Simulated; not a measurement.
Program: an electronic-structure code. Geometries: PBE0-D4/def2-TZVP. ΔE: electronic, gas phase. CBS: MP2 limit from def2 TZ/QZ plus the TZ coupled-cluster correction, frozen cores. This one scheme is used for every species. DFT in def2-TZVPP. def2 core potentials past Kr. For Sn outer-core shells are correlated without core-valence functions, which leaves a few kJ/mol of doubt a bond. Each species was taken in one conformer, which may not be the lowest.

Consider the ligand exchange at the Sn–O bond: `C[O][Sn]([F])([F])[F]` + `CNC` → `C[N](C)[Sn]([F])([F])[F]` + CH₃OH.

CCSD(T)/CBS gives +4.3 kJ/mol.

Task: Another level gave +7.0 kJ/mol. Which?
A. LDA (SPW92)/def2-TZVPP
B. revPBE/def2-TZVPP
C. PBE-D4/def2-TZVPP
D. HF/def2-TZVPP

Result: C. PBE-D4 7.0, LDA (SPW92) 1.8, revPBE 13.6, HF/def2-TZVPP 18.0 kJ/mol.

Largest T1 diagnostic among the species: 0.015.

Leaving LDA and LC-ωPBE aside and taking each functional with its dispersion term where it has one, the values, not all of them listed here, spread over 10.7 kJ/mol, from PBE0-D4 to B97M-V. LDA lies −8.9 kJ/mol from PBE without D4. From BLYP to BHLYP (50 % exact exchange), in def2-TZVPP and without D4, ΔE moves by −3.3 kJ/mol. In def2-TZVPP, CCSD(T) changes the Hartree–Fock value by −13.0 kJ/mol (the triples alone add −1.0 kJ/mol) and MP2 changes it by −15.6 kJ/mol.

CCSD(T)/CBS has its own doubt, a few kJ/mol and more with outer-core shells, so smaller differences from it don't rank the levels.

Wall-clock times of runs on species here (6 to 13 atoms): PBE-D4/def2-TZVPP single point (4 runs), 1.4 to 13 s each on 2 to 4 threads, plus one NVIDIA H100 GPU for one of the runs; PBE0-D4/def2-TZVP vibrational analysis (4 runs), 29 s to 2.4 min each on 2 to 4 threads, plus one NVIDIA H100 GPU for one of the runs. The processor was AMD EPYC 7R13 (where recorded). Some hosts and some GPUs were shared, so the times are rough. The program was a development build.
